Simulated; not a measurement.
The numbers below are computed, except where a source is named.
Task: Valence configurations of Db III (all share [Rn]). Level of theory: scalar-relativistic Kohn-Sham, r2SCAN, spin-polarised, spherical densities, finite nucleus; open shells are filled with parallel spins first (spin-orbit coupling, left out, can overturn this in heavy ions); meta-GGA in the generalised Kohn-Sham scheme; Fermi nuclear charge, rms radius 5.96 fm (estimated from 0.836 A^(1/3) + 0.57 fm) (a radial shooting solver on a logarithmic mesh with Libxc functionals). Order these by energy: 5f14 6d2 7s1; 5f12.5 6d3 7s1 7p0.5; 5f13 6d3 7s1; 5f13 6d2 7s2; 5f14 6d3; 5f14 6d1 7s0.5 7p1.5; 5f14 6d1 7s2; 5f14 6d1 7s1.5 7p0.5; 5f14 6d2 7p1; 5f12.5 6d1 7s1 7p2.5.

Result: From the lowest, in eV above it: 5f14 6d2 7s1 0.000; 5f14 6d1 7s2 0.053; 5f14 6d3 2.080; 5f14 6d1 7s1.5 7p0.5 3.811; 5f14 6d2 7p1 8.527; 5f14 6d1 7s0.5 7p1.5 11.198; 5f13 6d3 7s1 23.378; 5f13 6d2 7s2 25.027; 5f12.5 6d3 7s1 7p0.5 40.771; 5f12.5 6d1 7s1 7p2.5 60.515. NIST lists [Rn] 5f14 6d2 7s1 as the ground configuration; this level of theory agrees among the configurations tried. The energies are those of spherical high-spin densities, not of single terms.

Cost: 10 timed runs behind this needed 0.32 to 0.39 s of wall time each (median 0.36 s), on one thread (processor not recorded).
